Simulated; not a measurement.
Molecule: sum formula H4OBr, charge 1, multiplicity 1. It need not be the lowest isomer of its formula. 
Coordinates optimised at B3LYP-D3(BJ)/def2-TZVP:
```xyz
6

Br     0.4288     0.0921     0.5573
H     -0.3846     1.1198     1.1386
O     -1.3865    -0.3487    -1.8715
H     -1.8017    -1.2320    -1.9015
H     -0.9735    -0.1113    -2.7238
H     -0.7556    -0.2089    -1.0455
```
Charge +1, spin multiplicity 1.

Basis-set convergence of Hartree-Fock and CCSD correlation energies (hartree) with the program. Correlated levels leave the core frozen unless marked. No spin-orbit coupling. Frozen are the shells of the preceding noble gas and the d and f shells that filled before the atom's block. Non-relativistic.

```csv
basis,functions,E(HF),"E(corr, CCSD)"
cc-pVDZ,61,-2649.29650,-0.36178
cc-pVTZ,129,-2649.40237,-0.46533
cc-pVQZ,243,-2649.41206,-0.49978
```

Extrapolating the two largest sets (X = 3 and 4) as X^-3: E(corr) = (64·(-0.49978) - 27·(-0.46533))/37 = -0.5249 Eh, an estimate of the basis-set limit. The largest set recovers 95.2 % of it, the smallest 68.9 %.
